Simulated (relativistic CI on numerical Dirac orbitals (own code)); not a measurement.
Radial Dirac CI calculation of Er³⁺.

Command:

```sh
python run_levels.py task.json out
```

Input:

```
atom Er  Z=68  charge=3  electrons=65
nucleus A=166  rms_radius_fm=5.2516
hamiltonian dirac-coulomb  breit=on  qed=on  c_scale=1
orbitals kli  potential=per-configuration
slater_scale 1
correlation none
mixing on
grid step=0.03 r_max=64.9
scf mixing=0.4 start=green max_iterations=150 tolerance=2e-08 node_fill=0.05
configurations
  [Xe] 4f11
  [Xe] 4f10 6s
end
```

Output:

```
SCF 1: [Xe] 4f11
 iter      energy (Ha)   residual   last orbital (Ha)
    1    -13047.841716   3.38e+00     -4.38105
    2    -13088.502610   7.83e-01     -2.78275
    3    -13090.366377   2.50e-01     -2.41975
    4    -13090.732495   1.83e-01     -2.41555
    5    -13090.806667   5.36e-02     -2.33840
    6    -13090.830584   1.25e-02     -2.35097
    7    -13090.829460   8.47e-03     -2.35614
    8    -13090.827466   1.24e-04     -2.35650
    9    -13090.827529   1.51e-04     -2.35651
   10    -13090.827497   4.73e-06     -2.35648
   11    -13090.827496   8.84e-07     -2.35648
   12    -13090.827496   4.91e-08     -2.35649
   13    -13090.827496   3.90e-08     -2.35649
   14    -13090.827496   2.01e-09     -2.35649
SCF 2: [Xe] 4f10 6s
 iter      energy (Ha)   residual   last orbital (Ha)
    1    -13053.135973   3.14e+00     -1.64429
    2    -13087.928730   8.17e-01     -1.23006
    3    -13089.985234   2.24e-01     -1.09508
    4    -13090.242124   2.70e-01     -1.08134
    5    -13090.376491   1.86e-02     -1.05697
    6    -13090.370069   1.57e-02     -1.05394
    7    -13090.372589   5.33e-03     -1.05429
    8    -13090.373804   8.26e-04     -1.05443
    9    -13090.373716   2.67e-04     -1.05437
   10    -13090.373668   1.83e-05     -1.05435
   11    -13090.373671   8.68e-08     -1.05435
   12    -13090.373671   3.09e-08     -1.05435
   13    -13090.373671   4.63e-10     -1.05435
orbital energies (Ha): 4p3/2 -12.7507  4d3/2 -7.8905  4d5/2 -7.6029  5s -3.3930  5p1/2 -2.5710  5p3/2 -2.3565  4f5/2 -1.7412  4f7/2 -1.6988
configuration averages (Ha): Dirac-Coulomb, Breit, QED
  4f11                        -13090.827496   12.787072    8.613818
  4f10 6s                     -13090.373671   12.791874    8.615371
levels: no., configuration, term, J, E (cm-1), weight
   1 4f11                   4I*  15/2             0.0  0.98
   2 4f11                   4I*  13/2          6412.9  0.99
   3 4f11                   4I*  11/2         10369.5  0.88
   4 4f11                   4I*  9/2          13133.0  0.76
   5 4f11                   4F*  9/2          18653.6  0.63
   6 4f11                   2H*  11/2         22082.3  0.75
   7 4f11                   4S*  3/2          23237.9  0.74
   8 4f11                   4F*  7/2          24753.9  0.90
   9 4f11                   4F*  5/2          26803.4  0.88
  10 4f11                   4F*  3/2          27124.7  0.67
  11 4f11                   2H*  9/2          27195.1  0.37
  12 4f11                   2K*  15/2         31158.2  0.94
  13 4f11                   4G*  11/2         32048.5  0.83
  14 4f11                   2G*  7/2          32593.3  0.72
lowest total energy -13069.618994 Ha
end: converged
```

Against the reference input this run has: grid step 0.03. The reference run ends at -13069.619420 Ha with Breit and QED terms.

With so few configurations and no correlation, terms lie too far apart (by 10 to 50 % or more near neutrality), their order can be wrong, and levels of other configurations are missing.
